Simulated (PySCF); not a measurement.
## Radial density of Pu⁸¹⁺ (plutonium, charge +81)

BLYP, [Ne] 3s2 3p1, 2P determinant. All numbers are calculated (PySCF 2.14, the spin-free X2C one-electron Hamiltonian (Gaussian nucleus), in an uncontracted even-tempered set (16 s from 29 bohr⁻², ratio 2.5; 13 p from 37 bohr⁻², ratio 2.5; 4 d from 140 bohr⁻², ratio 2.7; 4 f from 210 bohr⁻², ratio 2.7)).

```
r (bohr)  4πr²ρ (e/bohr)  4πr²(ρα − ρβ)
  0.0158           108.7         2.0721
  0.0266           129.8         3.7342
  0.0447           153.7         1.7113
  0.0752           64.78         1.3575
   0.126           32.73         9.1931
   0.213           5.660         2.0345
   0.358         0.04816         0.0179
```

Densities and radii are taken from the X2C orbitals without a picture-change correction, which distorts them close to the nucleus.

Spin-orbit coupling, absent here, splits the open shell strongly.
